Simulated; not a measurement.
Reactions of CH₉AlOSi₂ (`[CH3][AlH][O][SiH2][SiH3]`).

Isolated molecules relaxed with PBE0-D4/def2-TZVP; ΔE leaves out vibrations. CCSD(T)/CBS adds triple-zeta CCSD(T) − MP2 to the extrapolated MP2 energy (def2 sets, frozen cores). This one scheme is used for every species. Each species was taken in one conformer, which may not be the lowest.

(1) Order these by ΔE at CCSD(T)/CBS, lowest first. (Best estimate.)
A. `[CH3][AlH][O][SiH2][SiH3]` + `NC(=O)S` → `O=C(S)N[SiH3]` + `[CH3][AlH][O][SiH3]`
B. `[CH3][AlH][O][SiH2][SiH3]` + `BO` → `B[O][AlH][CH3]` + `O[SiH2][SiH3]`
C. `[CH3][AlH][O][SiH2][SiH3]` + `[SiH3]S` → `[CH3][AlH][S][SiH3]` + `O[SiH2][SiH3]`
D. `[CH3][AlH][O][SiH2][SiH3]` + `O[SiH2]O` → `O[SiH2]O[SiH2][SiH3]` + `[CH3][AlH][OH]`
E. `[CH3][AlH][O][SiH2][SiH3]` + `OC(O)=S` → `OC(=S)O[SiH3]` + `[CH3][AlH][O][SiH3]`
F. `[CH3][AlH][O][SiH2][SiH3]` + `N=C=O` → `[CH3][AlH][N]=C=O` + `O[SiH2][SiH3]`
G. `[CH3][AlH][O][SiH2][SiH3]` + `B[SiH2]C` → `B[SiH2]C[SiH3]` + `[CH3][AlH][O][SiH3]`
H. `[CH3][AlH][O][SiH2][SiH3]` + `BNC=C` → `BN(C=C)[SiH2][SiH3]` + `[CH3][AlH][OH]`

Largest T1 diagnostic: 0.018, for `N=C=O`.

Results:

(1) E (-23.9 kcal/mol), A (-14.1 kcal/mol), G (-1.9 kcal/mol), D (+1.4 kcal/mol), F (+3.7 kcal/mol), B (+6.3 kcal/mol), C (+9.1 kcal/mol), H (+17.2 kcal/mol).

Wall-clock times of runs on species here: PBE0-D4/def2-TZVP vibrational analysis (14 runs), 13 s to 3.6 min each. They ran on 2 to 4 threads of various AMD EPYC, Arm Neoverse and Intel Xeon processors (where recorded), plus one NVIDIA H100 GPU for one of the runs. Some shared hosts and GPUs; development build.
